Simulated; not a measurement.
Reactions of CH₄O₂SW, SMILES `[CH3][W](=[O])([OH])=[S]`.

Computed with an electronic-structure code on PBE0-D4/def2-TZVP structures; ΔE is electronic, products minus reactants. CCSD(T)/CBS adds triple-zeta CCSD(T) − MP2 to the extrapolated MP2 energy (def2 sets, frozen cores). This one scheme is used for every species. Elements past krypton have def2 core potentials. For Sn, W, Zr outer-core shells are correlated without core-valence functions, which leaves a few kJ/mol of doubt a bond. Each species was taken in one conformer, which may not be the lowest.

Order these by ΔE at CCSD(T)/CBS, lowest first. (Best estimate.)
A. `[CH3][W](=[O])([OH])=[S]` + NH₃ → `[NH2][W](=[O])([OH])=[S]` + CH₄
B. `[CH3][W](=[O])([OH])=[S]` + `[F][Zr]([Cl])([Cl])[Cl]` → `[O]=[W]([OH])([F])=[S]` + `[CH3][Zr]([Cl])([Cl])[Cl]`
C. `[CH3][W](=[O])([OH])=[S]` + H₂O → `[O]=[W]([OH])([OH])=[S]` + CH₄
D. `[CH3][W](=[O])([OH])=[S]` + H–F → `[O]=[W]([OH])([F])=[S]` + CH₄
E. `[CH3][W](=[O])([OH])=[S]` + HCl → `[O]=[W]([OH])(=[S])[Cl]` + CH₄
F. `[CH3][W](=[O])([OH])=[S]` + `[SH][SnH2][Cl]` → `[CH3][W](=[O])(=[S])[Cl]` + `[OH][SnH2][SH]`
G. `[CH3][W](=[O])([OH])=[S]` + NH₃ → `[CH3][W]([NH2])(=[O])=[S]` + H₂O
H. `[CH3][W](=[O])([OH])=[S]` + HCl → `[CH3][W](=[O])(=[S])[Cl]` + H₂O

E (-130.5 kJ/mol), D (-117.8 kJ/mol), C (-99.1 kJ/mol), A (-79.1 kJ/mol), H (-27.4 kJ/mol), G (+16.9 kJ/mol), F (+44.0 kJ/mol), B (+92.1 kJ/mol).

Largest T1 diagnostic: 0.023, for `[O]=[W]([OH])([OH])=[S]`.

Wall times of runs on species here (2 to 10 atoms): PBE0-D4/def2-TZVP relaxation (16 runs), 0.65 s to 1.7 min each; PBE0-D4/def2-TZVP vibrational analysis (16 runs), 0.8 s to 2.4 min each. They ran on 2 to 4 threads of various AMD EPYC, Arm Neoverse and Intel Xeon processors (where recorded). Some hosts were shared, so the times are rough. The program was a development build.
